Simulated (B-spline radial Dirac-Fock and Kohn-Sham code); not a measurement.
Photoemission from U at 2850 eV, detector at θ = 54.7°, φ = 180°

System: atomic uranium, [Rn] 5f3 6d1 7s2. These are calculated numbers from a radial atomic solver; the model is Dirac-Hartree-Slater photoionisation with a Latter tail; cross sections with all multipoles, angular parameters from the dipole term and its interference with E2. Thresholds are tabulated edges, those marked * orbital energies of the model. For linearly polarised light dσ/dΩ = σ/(4π) [1 + β P₂(cos θ) + (δ + γ cos²θ) sin θ cos φ], with θ from the polarisation vector and φ the angle between the beam and the projection of the electron momentum on the plane normal to the polarisation. The dipole factor is 1 + βP₂ and the non-dipole term is the rest of the bracket. Open shells are filled statistically over j.

Input of the calculation (task.json; shells as n, l, electrons):

```json
{"items": [{
  "Z": 92,
  "q": 0,
  "cfg": [[1, 0, 2], [2, 0, 2], [2, 1, 6], [3, 0, 2], [3, 1, 6], [3, 2, 10], [4, 0, 2], [4, 1, 6], [4, 2, 10], [4, 3, 14], [5, 0, 2], [5, 1, 6], [5, 2, 10], [5, 3, 3], [6, 0, 2], [6, 1, 6], [6, 2, 1], [7, 0, 2]],
  "A": 238,
  "rrms": 5.8571,
  "do": "xps",
  "hv": [67.4, 77.6, 86.8, 99.8, 164.0, 166.0, 200, 229.0, 300, 364.0, 400, 461.0, 498.0, 761.0, 840.0, 1470.0, 1486.9, 1530.0, 2560.0, 2850.0, 2984.4, 3750.0, 4640.0, 4700.0, 5414.7, 7490.0, 8970.0, 9251.7, 10400.0, 15000],
  "edges": {"K": 115606.0, "L1": 21757.0, "L2": 20948.0, "L3": 17166.0, "M1": 5548.0, "M2": 5182.0, "M3": 4303.0, "M4": 3728.0, "M5": 3552.0, "N1": 1439.0, "N2": 1271.0, "N3": 1043.0, "N4": 778.3, "N5": 736.2, "N6": 388.2, "N7": 377.4, "O1": 321.0, "O2": 257.0, "O3": 192.0, "O4": 102.8, "O5": 94.2}
}]}
```

Command: `python xray2_run.py task.json out`

| subshell | threshold (eV) | σ (kb) | β | γ | δ | dipole factor | non-dipole term | dσ/dΩ (kb/sr) |
| --- | --- | --- | --- | --- | --- | --- | --- | --- |
| 4s | 1439.0 | 12.3 | 1.69 | 0.83 | 0.000 | 1.001 | -0.225 | 0.762 |
| 4p1/2 | 1271.0 | 14.4 | 1.49 | 0.55 | 0.005 | 1.001 | -0.152 | 0.973 |
| 4p3/2 | 1043.0 | 41.8 | 1.45 | 0.21 | 0.002 | 1.001 | -0.059 | 3.14 |
| 4d3/2 | 778.3 | 53.1 | 1.22 | -0.06 | 0.016 | 1.001 | +0.004 | 4.24 |
| 4d5/2 | 736.2 | 74.9 | 1.32 | -0.05 | 0.015 | 1.001 | +0.002 | 5.98 |
| 4f5/2 | 388.2 | 40.9 | 1.07 | 0.39 | 0.116 | 1.001 | -0.202 | 2.60 |
| 4f7/2 | 377.4 | 51.1 | 1.06 | 0.42 | 0.117 | 1.001 | -0.209 | 3.22 |
| 5s | 321.0 | 3.74 | 1.75 | 0.54 | -0.002 | 1.002 | -0.145 | 0.255 |
| 5p1/2 | 257.0 | 4.09 | 1.66 | 0.27 | -0.011 | 1.001 | -0.065 | 0.305 |
| 5p3/2 | 192.0 | 10.4 | 1.59 | 0.08 | -0.004 | 1.001 | -0.017 | 0.815 |
| 5d3/2 | 102.8 | 10.0 | 1.36 | -0.03 | 0.020 | 1.001 | -0.009 | 0.793 |
| 5d5/2 | 94.20 | 13.9 | 1.41 | 0.00 | 0.017 | 1.001 | -0.015 | 1.09 |
| 5f5/2 | 8.23* | 0.758 | 1.11 | 0.44 | 0.109 | 1.001 | -0.208 | 0.0479 |
| 5f7/2 | 7.24* | 0.924 | 1.09 | 0.46 | 0.110 | 1.001 | -0.215 | 0.0578 |
| 6s | 51.67* | 0.802 | 1.76 | 0.48 | -0.003 | 1.002 | -0.130 | 0.0556 |
| 6p1/2 | 33.53* | 0.749 | 1.69 | 0.23 | -0.012 | 1.001 | -0.052 | 0.0566 |
| 6p3/2 | 23.99* | 1.72 | 1.61 | 0.06 | -0.005 | 1.001 | -0.012 | 0.135 |
| 6d3/2 | 4.31* | 0.0730 | 1.38 | -0.02 | 0.020 | 1.001 | -0.011 | 0.00575 |
| 6d5/2 | 3.72* | 0.0912 | 1.42 | 0.01 | 0.018 | 1.001 | -0.018 | 0.00714 |
| 7s | 5.54* | 0.0823 | 1.76 | 0.48 | -0.003 | 1.002 | -0.127 | 0.00572 |
